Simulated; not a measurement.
Harmonic frequencies (cm⁻¹) at PBE0-D4/def2-TZVP from the program: 30, 92, 108, 157, 197, 336, 394, 542, 570, 612, 652, 731, 936, 960, 1008, 1198, 1217, 1223, 1254, 1407, 1415, 1443, 1492, 1504, 1636, 1905, 3009, 3030, 3033, 3074, 3097, 3104, 3390.

Each molecule was computed in one conformer, which needn't be the lowest.

(1) Which molecule is it?
A. `C[CH2][AlH][CH]=N`
B. `C/C=[C](\N)[AlH2]`
C. `N/C=C/[CH2][AlH2]`
D. `C=[N][AlH][CH2]C`

Answers

(1) A.

Wall times of runs on species here: PBE0-D4/def2-TZVP vibrational analysis (4 runs), 70 s to 3.2 min each. They ran on 4 threads of AMD EPYC 9R45 or Arm Neoverse V1 (where recorded). Some shared hosts; development build.
